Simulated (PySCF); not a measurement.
Al(H)2(Me)(AsH3) (CH8AlAs), SMILES [AsH3].[CH3][AlH2] (of its parts, which are bonded in the computed structure), neutral, multiplicity 1. Geometry optimised at PBE0-D3(BJ)/def2-SVP.

The numbers are results of PBE0-D3(BJ)/def2-SVP run with PySCF, not measurements.

Harmonic wavenumbers (cm⁻¹): 83, 87, 108, 189, 192, 284, 395, 477, 549, 622, 708, 741, 769, 913, 1017, 1018, 1207, 1426, 1428, 1864, 1873, 2282, 2301, 2307, 3038, 3131, 3145. Rotational constants (GHz): 10.42, 1.990, 1.764; symmetry number 1.

### Question
Work out the zero-point energy and the ideal-gas rigid-rotor harmonic-oscillator thermochemistry at 298.15 K and 1 atm.

### Answer
ZPE = ½ Σ hcν = ½ × 32154 cm⁻¹ = 45.97 kcal/mol. H − E(el) = 51.59 kcal/mol. Entropy in cal/(mol K): translation 40.31, rotation 26.58, vibration 20.64, total 87.53. G − E(el) = 25.49 kcal/mol. Cp = 28.04 cal/(mol K). Modes under 150 cm⁻¹ make the vibrational entropy uncertain.
